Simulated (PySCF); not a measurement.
**Vertical excitation energies**

GaH2(NMe2), C2H8GaN.
SMILES: `C[N](C)[GaH2]`

Level of theory: PySCF, TDDFT CAM-B3LYP/def2-SVPD, vertical, gas phase, core orbitals frozen in the response. Geometry: PBE0-D3(BJ)/def2-SVP; no solvent, vibrations or thermal averaging. The CAM-B3LYP/def2-SVPD calculation is non-relativistic and has no spin–orbit coupling, an omission that weighs most on gallium.

Task: List the vertical singlet excitations with oscillator strengths and describe the spectrum.

Result: 

```
state  λ (nm)  E (eV)       f  symmetry  main configurations (H = HOMO, L = LUMO)
   S1   249.0    4.98   0.154        A1                                 H→L (98%)
   S2   213.1    5.82  0.0004         –                  H→L+1 (70%), H→L+2 (24%)
   S3   200.7    6.18  0.0000         –                               H-1→L (99%)
   S4   191.4    6.48   0.016  B1 or B2     H→L+3 (61%), H→L+1 (15%), H→L+2 (13%)
   S5   182.9    6.78   0.014  B1 or B2                               H-2→L (87%)
   S6   179.7    6.90   0.011  B1 or B2      H→L+2 (38%), H→L+3 (34%), H→L+5 (9%)
   S7   174.0    7.13  0.0000         –                               H→L+4 (96%)
   S8   172.8    7.18   0.074  B1 or B2                  H→L+5 (82%), H→L+2 (11%)
   S9   159.0    7.80  0.0093  B1 or B2                               H→L+6 (97%)
  S10   155.3    7.99   0.034        A1                               H→L+7 (94%)
  S11   152.1    8.15   0.188  B1 or B2                             H-1→L+1 (92%)
  S12   151.8    8.17  0.0010         –                               H→L+9 (95%)
  S13   149.0    8.32  0.0051  B1 or B2              H-1→L+2 (81%), H-1→L+5 (15%)
  S14   146.1    8.49  0.0000         –                               H→L+8 (89%)
  S15   143.6    8.63   0.015        A1              H-2→L+1 (85%), H-2→L+2 (11%)
```

Triplets (Tamm–Dancoff): T1 3.83 eV, H→L (96%); T2 5.64 eV, H→L+1 (44%), H→L+2 (36%), H→L+3 (12%); T3 5.70 eV, H-1→L (98%); T4 6.12 eV, H→L+1 (38%), H→L+3 (34%), H→L+5 (12%).

The lowest singlet lies at 4.98 eV (249 nm, ultraviolet) and is strong; its leading configuration is HOMO→LUMO (98%). The most intense listed level is S11 at 8.15 eV (152 nm, f = 0.188), 3.17 eV above S1. Löwdin shares by element: HOMO nitrogen 55%, carbon 20%, gallium 9% (atoms not listed hold the other 16%); LUMO gallium 63%, hydrogen 21% or more, nitrogen 11%. Weighted by f, the mean energy of these states is 6.96 eV. Of the 15 states listed, 8 reach f = 0.01 and 4 stay under 0.0005. The listed states span 3.65 eV, and the widest gap between neighbours is 0.84 eV (S1 to S2). Symmetry labels in C2v follow from the direction of the transition dipole and are given only for states with f of 0.002 or more; B1 and B2 swap with the choice of axes. The window holds the lowest 15 singlets.

The TDDFT CAM-B3LYP/def2-SVPD run behind this (12 atoms in its input) took 32 s of wall time on one thread of Arm Neoverse V1, with a peak memory of 0.76 GiB. The host was shared with other jobs.
